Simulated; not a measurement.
Reactions of `BC(=O)CCl`.

Program: an electronic-structure code. Geometries: PBE0-D4/def2-TZVP. ΔE: electronic, gas phase. CCSD(T)/CBS is the MP2 limit (def2-TZVPP, def2-QZVPP) plus CCSD(T) − MP2 in def2-TZVPP, frozen cores. This one scheme is used for every species. Functionals use def2-TZVPP. For Ge outer-core shells are correlated without core-valence functions, which leaves a few kJ/mol of doubt a bond. Scalar relativity is left out up to krypton. One conformer a species, not always the lowest. Close contacts that the SMILES don't draw, and that count in the energies: Cl···B 2.37 Å in `BC(=O)CCl`; H···Al 1.92 Å in `B[S][Al]([F])[F]`.

```
                                                        reaction  MP2/CBS(def2) (kcal/mol)  B2PLYP (kcal/mol)  CCSD(T)/CBS(def2) (kcal/mol)
           `BC(=O)CCl` + `N[SiH]1CN1` → `BN[SiH]1CN1` + `O=CCCl`                     -31.9              -32.7                         -31.9
                           `BC(=O)CCl` + NH₃ → `NC(=O)CCl` + BH₃                      -7.1               -8.3                          -6.2
                     `BC(=O)CCl` + `CCCl` → `CC(Cl)CCl` + `BC=O`                       4.3                5.6                           4.9
`BC(=O)CCl` + `[F][Al]([F])[SH]` → `B[S][Al]([F])[F]` + `O=CCCl`                     -23.0              -20.9                         -22.2
                       `BC(=O)CCl` + `OCCO` → `BOCCO` + `O=CCCl`                     -32.7              -33.9                         -32.7
     `BC(=O)CCl` + `O[SiH2][GeH3]` → `BO[SiH2][GeH3]` + `O=CCCl`                     -32.5              -33.5                         -32.6
                 `BC(=O)CCl` + `CC(O)=S` → `BCC(O)=S` + `O=CCCl`                       5.9                6.3                           5.9
            `BC(=O)CCl` + `[F][ZnH]` → `[F][Zn][CH2]Cl` + `BC=O`                       4.5                5.0                           5.1
                   `BC(=O)CCl` + `C=C=CN` → `BNC=C=C` + `O=CCCl`                     -36.3              -36.9                         -36.0
```

Largest T1 diagnostic: 0.021, for `BC=O`.

Wall times of runs on species here (3 to 12 atoms): PBE0-D4/def2-TZVPP single point (22 runs), 0.45 to 7 s each; MP2/def2-QZVPP single point (17 runs), 5.5 to 38 s each; PBE0-D4/def2-TZVP relaxation (22 runs), 2 to 48 s each; PBE0-D4/def2-TZVP vibrational analysis (17 runs), 3.5 s to 3.4 min each. They ran on 2 to 4 threads of various AMD EPYC, Arm Neoverse and Intel Xeon processors (where recorded). Some hosts were shared, so the times are rough. The program was a development build.
